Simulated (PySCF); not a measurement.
Isomers of C4H14BN and their computed core-level spectra.

Computed, not measured: delta-SCF UKS SCAN, pcX-2 on the ionised atom, pcseg-1 elsewhere, spin-free X2C (PySCF 2.14.0). Geometries: PBE0-D3(BJ)/def2-SVP; isolated species, one conformer each.

Line lists (1s up to Mg, 2p3/2 beyond; areas count atoms within a level, one atom standing for each set equivalent by bonding):
1. B 1s: 193.44 eV; C 1s: 291.24 (area 3), 292.23 (area 1) eV; N 1s: 406.93 eV
2. B 1s: 193.34 eV; C 1s: 290.90 (area 1), 291.93 (area 2), 291.94 (area 1) eV; N 1s: 406.68 eV
3. B 1s: 193.69 eV; C 1s: 288.90 (area 3), 292.39 (area 1) eV; N 1s: 407.17 eV

Structures:
A. B(NH2Me)Me3, `CN->B(C)(C)C`
B. B(NMe2Et)H3, `[H]B([H])([H])<-N(C)(C)CC`
C. B(NH2tBu)H3, `[H]B([H])([H])<-NC(C)(C)C`

Problem. Match each list to its structure.

Solution. 
- 1 = C: another candidate has the same counts of sites, so positions decide. B 1s: 193.44 boron bonded to N and 3 H; C 1s: 291.24 carbon bonded to C and 3 H (×3), 292.23 carbon bonded to 3 C and N; N 1s: 406.93 nitrogen bonded to B, C and 2 H.
- 2 = B: no other candidate has these counts of sites. B 1s: 193.34 boron bonded to N and 3 H; C 1s: 290.90 carbon bonded to C and 3 H, 291.93 carbon bonded to N and 3 H (×2), 291.94 carbon bonded to C, N and 2 H; N 1s: 406.68 nitrogen bonded to B and 3 C.
- 3 = A: another candidate has the same counts of sites, so positions decide. B 1s: 193.69 boron bonded to 3 C and N; C 1s: 288.90 carbon bonded to B and 3 H (×3), 292.39 carbon bonded to N and 3 H; N 1s: 407.17 nitrogen bonded to B, C and 2 H.

Time and hardware: 3 timed runs behind this (inputs of 20 atoms) took 64 s to 2.1 min of wall time each, on one thread of AMD EPYC or Intel Xeon Platinum 8259CL. The hosts were shared with other jobs, which can slow a run.
